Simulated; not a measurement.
Gas-phase electronic energies from the program, PBE0-D4/def2-TZVP geometries. CCSD(T)/CBS adds triple-zeta CCSD(T) − MP2 to the extrapolated MP2 energy (def2 sets, frozen cores). This one scheme is used for every species. DFT in def2-TZVPP. For Se outer-core shells are correlated without core-valence functions, which leaves a few kJ/mol of doubt a bond. Scalar relativity is left out up to krypton. Each species was taken in one conformer, which may not be the lowest.

Consider the formal exchange of groups at the Si–H bond: `C[Se][SiH3]` + `NC(=O)S` → `C[Se][SiH2]S` + `NC=O`.

`C[Se][SiH3]`:

Cartesian coordinates in Å:
```
C -0.705 -1.432 0.151
Se 0.983 -0.829 -0.638
Si 0.718 1.372 -0.167
H -0.724 -1.210 1.216
H -0.745 -2.510 0.002
H -1.547 -0.964 -0.355
H 1.924 2.061 -0.688
H 0.597 1.594 1.299
H -0.502 1.917 -0.820
```

`NC(=O)S`:

Cartesian coordinates in Å:
```
N 0.066 0.463 0.779
C 0.321 -0.610 -0.012
O 0.922 -1.587 0.345
S -0.265 -0.517 -1.705
H -0.624 1.147 0.531
H 0.295 0.355 1.754
H -0.715 0.748 -1.693
```

`C[Se][SiH2]S`:

```xyz
10

C     0.392    1.276   -1.195
Se    1.178   -0.495   -0.921
Si    0.241   -0.903    1.096
S    -1.893   -0.791    1.080
H    -0.687    1.222   -1.063
H     0.626    1.563   -2.218
H     0.829    1.992   -0.502
H     0.619    0.113    2.110
H     0.736   -2.247    1.484
H    -2.040   -1.730    0.130
```

`NC=O`:

Cartesian coordinates in Å:
```
N 0.064 0.293 -0.623
C -0.057 -0.282 0.593
O 0.683 -1.125 1.036
H 0.820 0.015 -1.227
H -0.585 0.991 -0.936
H -0.925 0.108 1.158
```

Problem. Is it downhill or uphill in electronic energy at CCSD(T)/CBS, and by how much? (Best estimate.)

Solution. Computed: Downhill: ΔE = -0.97 eV.

Problem. What do these levels give: PBE0-D4, ωB97X-V, ωB97M-V, B2PLYP, PBE, r2SCAN, HF/def2-TZVPP, MP2/def2-TZVPP, CCSD(T)/def2-TZVPP, HF/def2-QZVPP, SCS-MP2/def2-QZVPP, HF/CBS(def2)? (Estimate.)

Solution. The calculation gave: PBE0-D4 -0.95, ωB97X-V -0.93, ωB97M-V -0.95, B2PLYP -0.93, PBE -0.89, r2SCAN -0.90, HF/def2-TZVPP -0.96, MP2/def2-TZVPP -0.99, CCSD(T)/def2-TZVPP -0.94, HF/def2-QZVPP -0.95, SCS-MP2/def2-QZVPP -0.97, HF/CBS(def2) -0.95 eV.

Largest T1 diagnostic among the species: 0.016.

The D4 term adds −0.03 eV with B3LYP and −0.02 eV with PBE0; it sums over pairs of atoms, weighted by their polarisabilities, and B3LYP, whose exchange is more repulsive, gets the larger term. From PBE to PBE0 (25 % exact exchange), in def2-TZVPP and without D4, ΔE moves by −0.05 eV.

B3LYP here is the variant with VWN-RPA as its local correlation; programs differ in this.

Wall-clock times of runs on species here (6 to 10 atoms): PBE0-D4/def2-TZVPP single point (4 runs), 0.3 to 7 s each; B97M-V/def2-TZVPP single point (3 runs), 0.85 to 22 s each; wB97M-V/def2-TZVPP single point (4 runs), 0.9 to 26 s each; MP2/def2-QZVPP single point (3 runs), 11 to 42 s each; PBE0-D4/def2-TZVP vibrational analysis (3 runs), 7 s to 4 min each; CCSD(T)/def2-TZVPP single point (4 runs), 1.8 s to 2.9 min each. They ran on 2 to 4 threads of various AMD EPYC and Arm Neoverse processors (where recorded). Some hosts were shared, so the times are rough. The program was a development build.
